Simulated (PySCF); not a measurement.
Which functional comes closest?

Molecule: `CC(C)(C)C(=O)F`, C₅H₉FO.

Molfile (atoms numbered from 1):
```
C5H9FO
     RDKit          3D

 16 15  0  0  0  0  0  0  0  0999 V2000
    0.1777    1.3483   -0.7018 C   0  0  0  0  0  0  0  0  0  0  0  0
   -0.0590    0.0359    0.0380 C   0  0  0  0  0  0  0  0  0  0  0  0
   -0.3803   -1.0948   -0.9486 C   0  0  0  0  0  0  0  0  0  0  0  0
    1.1653   -0.3409    0.8840 C   0  0  0  0  0  0  0  0  0  0  0  0
   -1.2394    0.2100    0.9686 C   0  0  0  0  0  0  0  0  0  0  0  0
   -1.9002    1.1743    1.1522 O   0  0  0  0  0  0  0  0  0  0  0  0
   -1.5051   -0.9252    1.6424 F   0  0  0  0  0  0  0  0  0  0  0  0
    0.3718    2.1713    0.0006 H   0  0  0  0  0  0  0  0  0  0  0  0
    1.0455    1.2489   -1.3708 H   0  0  0  0  0  0  0  0  0  0  0  0
   -0.6972    1.6269   -1.3065 H   0  0  0  0  0  0  0  0  0  0  0  0
    0.4704   -1.2370   -1.6323 H   0  0  0  0  0  0  0  0  0  0  0  0
   -1.2663   -0.8557   -1.5565 H   0  0  0  0  0  0  0  0  0  0  0  0
   -0.5648   -2.0432   -0.4249 H   0  0  0  0  0  0  0  0  0  0  0  0
    1.4085    0.4499    1.6100 H   0  0  0  0  0  0  0  0  0  0  0  0
    0.9977   -1.2774    1.4344 H   0  0  0  0  0  0  0  0  0  0  0  0
    2.0371   -0.4776    0.2265 H   0  0  0  0  0  0  0  0  0  0  0  0
  1  2  1  0
  2  3  1  0
  2  4  1  0
  2  5  1  0
  5  6  2  0
  5  7  1  0
  1  8  1  0
  1  9  1  0
  1 10  1  0
  3 11  1  0
  3 12  1  0
  3 13  1  0
  4 14  1  0
  4 15  1  0
  4 16  1  0
M  END
```

Geometry PBE0-D3(BJ)/def2-SVP throughout; GIAO in PySCF 2.14.0 with density-fitted response routines, gas phase, one conformer, non-relativistic; equivalent atoms averaged; basis pcSseg-1.

Reference values (measured; solution; E. Pretsch, P. Bühlmann, M. Badertscher, Structure Determination of Organic Compounds, 4th ed., Springer 2009): δ(F7) = 22.0 ppm vs CFCl3. Computed shifts are taken against CFCl3, calculated as an isolated molecule at each level.

**Question.** How do the functionals LDA, BP86, KT2, KT3, B3LYP, CAM-B3LYP perform against the reference? Times are CPU seconds on 1 thread of an Intel Xeon Platinum 8175M, shared host; the GGAs took longer than the global hybrids here, which isn't the general rule, and the cause wasn't traced.

**Answer.** 
```csv
functional,kind,F7,abs. error F,core-s
LDA,LDA,14.2,7.8,46
BP86,GGA,12.7,9.3,53
KT2,GGA,-3.4,25.4,55
KT3,GGA,5.0,17.0,55
B3LYP,global hybrid,21.7,0.3,27
CAM-B3LYP,range-separated hybrid,30.8,8.8,37
```

For ¹⁹F the closest is B3LYP (0.3 ppm) and the furthest KT2 (25.4 ppm). One molecule is a small sample, and vibrational and solvent effects are absent from the calculation.
